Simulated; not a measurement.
Results of a calculation; reference values are marked as such.
Polarisability of the berkelium ion Bk5+, [Rn] 5f6, at imaginary frequency. Code: a radial shooting solver on a logarithmic mesh with Libxc functionals. Model: scalar-relativistic Kohn-Sham, LDA (Slater exchange, VWN5 correlation), spin-polarised, spherical densities, finite nucleus; open shells are filled with parallel spins first (spin-orbit coupling, left out, can overturn this in heavy ions); Fermi nuclear charge, rms radius 5.82 fm (estimated from 0.836 A^(1/3) + 0.57 fm). Response by self-consistent Sternheimer equations with the Hartree and adiabatic LDA kernel, the relativistic mass of each level held fixed and spin-orbit coupling left out.

| w (hartree) | alpha1(iw) (bohr^3) |
|---|---|
| 0.00266 | 4.995 |
| 0.0143 | 4.994 |
| 0.0360 | 4.991 |
| 0.0697 | 4.982 |
| 0.118 | 4.960 |
| 0.186 | 4.909 |
| 0.280 | 4.808 |
| 0.413 | 4.615 |
| 0.605 | 4.275 |
| 0.892 | 3.722 |
| 1.35 | 2.929 |
| 2.12 | 1.986 |
| 3.59 | 1.100 |
| 6.94 | 0.4472 |
| 17.5 | 0.1048 |

Static values: alpha1 = 4.995 bohr^3 (0.7401 angstrom^3; uncoupled 9.434). C6 = 31.94, triple-dipole C9 = 112.4 atomic units. One-pole (London) frequency 4 C6 / (3 alpha1^2) = 1.707 hartree, against 2.442 for minus the highest occupied eigenvalue.

The run behind this took 1.7 s of wall time on one thread (processor not recorded).
